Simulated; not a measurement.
`CS[SiH](N)Cl` + H–F → `CS[SiH](F)Cl` + NH₃  (ligand exchange at the Si–N bond)

Program: an electronic-structure code. Geometries: PBE0-D4/def2-TZVP. ΔE: electronic, gas phase. CCSD(T)/CBS adds triple-zeta CCSD(T) − MP2 to the extrapolated MP2 energy (def2 sets, frozen cores). This one scheme is used for every species. DFT in def2-TZVPP. One conformer a species, not always the lowest.

```json
{"level": "LDA (SPW92)", "ΔE (kJ/mol)": "-71.9", "difference from CCSD(T)/CBS": "4.8"}
{"level": "PBE0-D4", "ΔE (kJ/mol)": "-74.1", "difference from CCSD(T)/CBS": "2.6"}
{"level": "BHLYP-D4", "ΔE (kJ/mol)": "-81.5", "difference from CCSD(T)/CBS": "-4.8"}
{"level": "PBE", "ΔE (kJ/mol)": "-81.1", "difference from CCSD(T)/CBS": "-4.4"}
{"level": "r2SCAN", "ΔE (kJ/mol)": "-84.9", "difference from CCSD(T)/CBS": "-8.2"}
{"level": "r2SCANh", "ΔE (kJ/mol)": "-83.4", "difference from CCSD(T)/CBS": "-6.7"}
{"level": "HF/def2-SVP", "ΔE (kJ/mol)": "-80.7", "difference from CCSD(T)/CBS": "-4.0"}
{"level": "MP2/def2-SVP", "ΔE (kJ/mol)": "-75.7", "difference from CCSD(T)/CBS": "1.0"}
{"level": "MP2/def2-TZVPP", "ΔE (kJ/mol)": "-74.4", "difference from CCSD(T)/CBS": "2.3"}
{"level": "MP2/CBS(def2)", "ΔE (kJ/mol)": "-73.0", "difference from CCSD(T)/CBS": "3.7"}
{"level": "CCSD(T)/CBS", "ΔE (kJ/mol)": "-76.7", "difference from CCSD(T)/CBS": "0"}
```

Largest T1 diagnostic among the species: 0.011.

In def2-TZVPP, CCSD(T) changes the Hartree–Fock value by +12.7 kJ/mol (the triples alone add +1.5 kJ/mol) and MP2 changes it by +16.3 kJ/mol. From BLYP to BHLYP (50 % exact exchange), in def2-TZVPP and without D4, ΔE moves by +4.4 kJ/mol.

CCSD(T)/CBS has its own doubt, a few kJ/mol and more with outer-core shells, so smaller differences from it don't rank the levels.

Wall times of runs on species here (2 to 11 atoms): PBE0-D4/def2-TZVPP single point (4 runs), 0.15 to 3.9 s each; CCSD(T)/def2-SVP single point (4 runs), 0.15 to 4.2 s each; PBE0-D4/def2-TZVP relaxation (4 runs), 0.76 to 42 s each; CCSD(T)/def2-TZVPP single point (4 runs), 0.25 s to 2.7 min each. They ran on 2 to 4 threads of various AMD EPYC and Arm Neoverse processors (where recorded). Some hosts were shared, so the times are rough. The program was a development build.
